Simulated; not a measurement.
Values are calculated unless marked as measured or tabulated.
Initial-state core-level shifts of the dubnium ion Db+ when its valence configuration changes from [Rn] 5f14 6d2 7s2. Level of theory: Dirac Kohn-Sham, PBEsol, spin-unpolarised, spherical densities, point nucleus; open shells are shared between the two j in proportion to 2j + 1 (a radial shooting solver on a logarithmic mesh with Libxc functionals). Shifts are changes of the shell-averaged eigenvalues in eV (positive: less bound).

valence                    3p       4s       5p       6p
5f14 6d2.5 7s1.5       +0.743   +0.740   +0.746   +0.690
5f14 6d4               +2.741   +2.732   +2.757   +2.569
5f14 7s2 7p2           -7.023   -7.009   -7.015   -6.549
5f14 6d2 7s1 7p1       -1.821   -1.824   -1.822   -1.769
5f12 6d2 7s2 7p2      -22.961  -22.700  -21.571  -12.956
5f14 6d3 7p1           -0.325   -0.334   -0.321   -0.388
5f14 6d1.5 7s2 7p0.5   -1.712   -1.710   -1.714   -1.622
5f14 6d3 7s1           +1.448   +1.443   +1.455   +1.349
5f13 6d3 7s1 7p1       -9.434   -9.335   -8.840   -4.895

Cost: 10 timed runs behind this took 0.22 to 0.25 s of wall time each (median 0.23 s), on one thread (processor not recorded).
